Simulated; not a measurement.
`FB([SiH3])C[SiH3]` + NH₃ → `FB[SiH3]` + `NC[SiH3]`  (formal exchange of groups at a B–C bond)

Isolated molecules relaxed with PBE0-D4/def2-TZVP; ΔE leaves out vibrations. CCSD(T)/CBS is the MP2 limit (def2-TZVPP, def2-QZVPP) plus CCSD(T) − MP2 in def2-TZVPP, frozen cores. This one scheme is used for every species. Functionals use def2-TZVPP. Each species was taken in one conformer, which may not be the lowest.

```
           level  ΔE (eV)
            PBE0     1.27
CCSD(T)/def2-SVP     1.17
```

(1) What does CCSD(T)/CBS give? (An estimate is asked.)

Largest T1 diagnostic among the species: 0.014.

Results:

(1) The calculation gave: +1.31 eV. The listed levels differ from it by -0.04, -0.14 eV.

At CCSD(T), def2-SVP lies −0.14 eV from the extrapolated value and def2-TZVPP −0.02 eV. Leaving LDA and LC-ωPBE aside and taking each functional with its dispersion term where it has one, the values, not all of them listed here, spread over 0.14 eV, from ωB97X-V to B97M-V. LDA lies +0.06 eV from PBE without D4. In def2-TZVPP, CCSD(T) changes the Hartree–Fock value by +0.18 eV (the triples alone add +0.03 eV) and MP2 changes it by +0.24 eV.

CCSD(T)/CBS has its own doubt, a few kJ/mol and more with outer-core shells, so smaller differences from it don't rank the levels.

Wall-clock times of runs on species here (4 to 13 atoms): CCSD(T)/def2-SVP single point (4 runs), 0.51 to 7.5 s each; PBE0-D4/def2-TZVP vibrational analysis (4 runs), 7.5 s to 3.5 min each. They ran on 2 to 4 threads of various AMD EPYC and Arm Neoverse processors (where recorded). Some hosts were shared, so the times are rough. The program was a development build.
